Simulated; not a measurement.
Results of a calculation; reference values are marked as such.
Kinetic energies: the exact non-interacting value of the Kohn-Sham orbitals and orbital-free approximations, in hartree. Species: Cd [Kr] 4d10 5s2; Ac+ [Rn] 7s2; Cd2+ [Kr] 4d10. Level of theory: non-relativistic Kohn-Sham, PBE, spin-polarised, spherical densities, point nucleus (a radial shooting solver on a logarithmic mesh with Libxc functionals). Every spin shell is full or empty, so the densities are truly spherical. Functionals are evaluated on that one density, not self-consistently.

| functional | Cd | Ac+ | Cd2+ |
|---|---|---|---|
| exact | 5464.79 | 23720.9 | 5463.91 |
| Thomas-Fermi | 5172.5 | 22666 | 5171.5 |
| TF + vW | 7473.9 | 30768 | 7473.2 |
| TF + vW/9 | 5428.2 | 23567 | 5427.3 |
| LC94 | 5469.1 | 23730 | 5468.1 |
| APBEK | 5472.1 | 23735 | 5471.2 |
| revAPBEK | 5482.1 | 23766 | 5481.1 |
| LKT | 6530.1 | 27350 | 6529.7 |
| PG1 | 6302.3 | 26547 | 6302.0 |
| DePristo-Kress | 5460.5 | 23677 | 5459.5 |

Time and hardware: 3 timed runs behind this took 0.18 to 0.3 s of wall time each, on one thread (processor not recorded).
